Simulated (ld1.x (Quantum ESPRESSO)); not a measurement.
Ra (Z = 88): excitation energies, all-electron against ultrasoft

radium, ultrasoft, made with ld1.x (Quantum ESPRESSO) 7.5 (LDA (PZ), scalar-relativistic). Core [Xe] 4f14 5d10, reference 6s2 6p6 6d0 7s0 7p0 (charge +2). Waves: 6s (bound): rcut 2.50, rcutus 3.20 bohr; 7s (bound, empty): rcut 2.50, rcutus 3.20 bohr; 6p (bound): rcut 3.50, rcutus 4.05 bohr; 7p (bound, empty): rcut 3.50, rcutus 4.05 bohr; 6d (bound, empty): rcut 3.40, rcutus 3.55 bohr; 6d channel at 2.55 Ry: rcut 3.40, rcutus 3.55 bohr. Local part: all-electron potential smoothed inside 2.85 bohr (lloc = -1). Core correction: a·sin(br)/r model core inside 1.45 bohr. Augmentation charge: PSQ, inside the norm-conserving radii.

Energies are relative to the spin-unpolarised reference configuration 6s2 6p6 6d0 7s0 7p0; without spin polarisation the order of configurations can differ from experiment. Not all tests gave a result: test run stopped at test 5 of 9 (negative rho).

(1) Give the all-electron excitation energy and the error of the potential for: 6s2 6p6 6d0 7s2 7p0; 6s2 6p6 6d0 7s1 7p0; 6s2 6p6 6d0 7s1.5 7p0; 6s1 6p6 6d0 7s2 7p0.

Levels in the configuration 6s2 6p6 6d0 7s1 7p0:

```json
{"level": "6s", "all-electron (eV)": "-40.929", "pseudo (eV)": "-40.965"}
{"level": "6p", "all-electron (eV)": "-22.375", "pseudo (eV)": "-22.394"}
{"level": "7s", "all-electron (eV)": "-7.960", "pseudo (eV)": "-7.961"}
```

Answers

(1)

| valence configuration | charge | ΔE all-electron (eV) | error AE − PS (meV) |
| --- | --- | --- | --- |
| 6s2 6p6 6d0 7s2 7p0 | 0 | -16.002 | +3.9 |
| 6s2 6p6 6d0 7s1 7p0 | +1 | -10.356 | +2.4 |
| 6s2 6p6 6d0 7s1.5 7p0 | +0.5 | -13.747 | +3.2 |
| 6s1 6p6 6d0 7s2 7p0 | +1 | 24.213 | -2.8 |

Cost: the run behind this needed 1.7 s (wall time) on one thread (processor not recorded).
